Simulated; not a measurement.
All-electron atom: Ac50+ in [Kr] 4d3. Method: scalar-relativistic Kohn-Sham, r2SCAN, spin-polarised, spherical densities, finite nucleus; open shells are filled with parallel spins first (spin-orbit coupling, left out, can overturn this in heavy ions); meta-GGA in the generalised Kohn-Sham scheme; Fermi nuclear charge, rms radius 5.6697 fm; computed with a radial shooting solver on a logarithmic mesh with Libxc functionals.

Normalised radial functions P(r) = r R(r), r in bohr:

r	4s up	4p up
0.0008225	0.2581	0.0080
0.001063	0.3057	0.0120
0.001373	0.3590	0.0182
0.001759	0.4151	0.0271
0.002272	0.4753	0.0407
0.002935	0.5337	0.0611
0.003761	0.5820	0.0900
0.004858	0.6132	0.1332
0.006225	0.6117	0.1927
0.008042	0.5596	0.2775
0.01039	0.4361	0.3905
0.01331	0.2333	0.5271
0.0172	-0.0631	0.6868
0.02204	-0.4072	0.8345
0.02846	-0.7446	0.9275
0.03677	-0.9318	0.8804
0.04712	-0.8188	0.6167
0.06086	-0.3034	0.0794
0.07862	0.5118	-0.6315
0.1007	1.2049	-1.1984
0.1301	1.2549	-1.2267
0.1668	0.3674	-0.4576
0.2154	-1.0984	0.8851
0.2783	-2.0982	1.9421
0.3566	-1.9630	1.9967
0.4606	-1.0806	1.2264
0.595	-0.3370	0.4372
0.7625	-0.0573	0.0874
0.985	-0.0041	0.0076
1.262	-0.0001	0.0003
1.63	0.0000	0.0000

4s up: eigenvalue -3430.2 eV, 3 radial nodes at r = 0.0164, 0.0674, 0.178 bohr, <r> = 0.310 bohr, 90 % of the charge inside 0.438 bohr. 4p up: eigenvalue -3100.7 eV, 2 radial nodes at r = 0.0627, 0.183 bohr, <r> = 0.323 bohr, 90 % of the charge inside 0.461 bohr.

Time and hardware: the calculation behind this needed 0.15 s (wall time) on one thread (processor not recorded).
